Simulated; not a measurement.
Q: The mean radii <r> (bohr) of the occupied orbitals of an atom or ion are listed with their occupations. Method: scalar-relativistic Kohn-Sham, PBE, spin-polarised, spherical densities, finite nucleus; Fermi nuclear charge, rms radius of each element as measured or else 0.836 A^(1/3) + 0.57 fm; computed with a radial shooting solver on a logarithmic mesh with Libxc functionals.

orbital  occ.      <r>
1s up       1  0.01457
1s down     1  0.01457
2s up       1  0.06121
2s down     1  0.06121
2p up       3  0.05640
2p down     3  0.05640
3s up       1   0.1579
3s down     1   0.1579
3p up       3   0.1611
3p down     3   0.1611
3d up       5   0.1463
3d down     5   0.1463
4s up       1   0.3439
4s down     1   0.3439
4p up       3   0.3687
4p down     3   0.3687
4d up       5   0.3842
4d down     5   0.3842
4f up       7   0.3877
4f down     7   0.3876
5s up       1   0.7317
5s down     1   0.7316
5p up       3   0.8251
5p down     3   0.8245
5d up       5   0.9931
5d down     5   0.9905
6s up       1    1.652
6p up       3    2.035
6p down     3    2.044
7s up       1    4.378
7s down     1    4.485
6d up       1    3.558

Name the element and its charge. Open shells, if any, are filled with parallel spins first.

A: Z = 88, radium, charge 0: Ra in [Xe] 4f14 5d10 6s1 6p6 7s2 6d1. The 1s radius gives Z: for a bare nucleus <r> = (2 gamma + 1)/(2Z) with gamma = sqrt(1 - (Z/c)^2), 0.01439 bohr for Z = 88, and screening makes it slightly larger (0.01457 here). The occupations add up to 88, and the charge is Z minus that.

Run time: the run behind this needed 0.33 s of wall time on one thread (processor not recorded).
